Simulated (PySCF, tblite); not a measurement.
Isomers of C6H6F2. Calculated harmonic vibrations of the isolated species, GFN2-xTB (tblite), most abundant isotopes, no scaling. Errors from tens to a few hundred cm⁻¹ against measured bands are possible. One conformer each.

Electronic energies: PBE0-D3(BJ)/def2-SVP at its own geometries (PySCF, gas phase).

| SMILES | electronic energy, lowest = 0 (kJ/mol) |
| --- | --- |
| C=C/C(F)=C(/F)C=C | 98.7 |
| C=C/C=C/C=C(F)F | 65.5 |
| FC1=C(F)CCC=C1 | 7.0 |
| FC1=CC[C@H](F)C=C1 | 0.0 |

**Question.** How do GFN2-xTB zero-point energies change the relative energies?

**Answer.** 
| SMILES | ZPE (kJ/mol) | of it from modes above 1550 cm⁻¹ | electronic (kJ/mol) | with ZPE, lowest = 0 (kJ/mol) | lowest mode (cm⁻¹) | rings |
| --- | --- | --- | --- | --- | --- | --- |
| FC1=CC[C@H](F)C=C1 | 271.2 | 128.6 | 0.0 | 0.0 | 67 | 1 |
| FC1=C(F)CCC=C1 | 272.3 | 128.2 | 7.0 | 8.1 | 133 | 1 |
| C=C/C=C/C=C(F)F | 262.8 | 140.8 | 65.5 | 57.1 | 68 | 0 |
| C=C/C(F)=C(/F)C=C | 261.3 | 141.3 | 98.7 | 88.9 | 87 | 0 |

The zero-point energies span 11.0 kJ/mol, from `C=C/C(F)=C(/F)C=C` to `FC1=C(F)CCC=C1`. The order is unchanged.

**Question.** And how do the electronic energies of GFN2-xTB itself compare?

**Answer.** `FC1=CC[C@H](F)C=C1` 0.0; `FC1=C(F)CCC=C1` 1.9; `C=C/C=C/C=C(F)F` 101.5; `C=C/C(F)=C(/F)C=C` 132.1 kJ/mol, lowest = 0. Against the energies above, taken from the same isomer `FC1=CC[C@H](F)C=C1`, the largest difference is 36.0 kJ/mol. The two levels were optimised apart and needn't hold the same conformer.

**Question.** What do entropy and thermal enthalpy add at 298.15 K and 1 bar (rigid rotor, harmonic oscillator, one conformer each)?

**Answer.** 
```csv
SMILES,point group,symmetry number,S (J/(mol K)),H − H(0) (kJ/mol),ZPE + H − H(0) − TS (kJ/mol)
FC1=CC[C@H](F)C=C1,C1,1,347.3,20.75,188.3
FC1=C(F)CCC=C1,C1,1,346.4,21.00,190.0
C=C/C=C/C=C(F)F,Cs,1,379.5,24.67,174.3
C=C/C(F)=C(/F)C=C,C2v,2,371.5,24.95,175.5
```

Wall-clock times with 14 atoms in the input: PBE0-D3(BJ)/def2-SVP geometry optimisation in PySCF (4 runs), 46 s to 2.8 min each. They ran on one thread of AMD EPYC 9R45 or Arm Neoverse N1. Each time covers all that its run computed. The hosts were shared with other jobs.
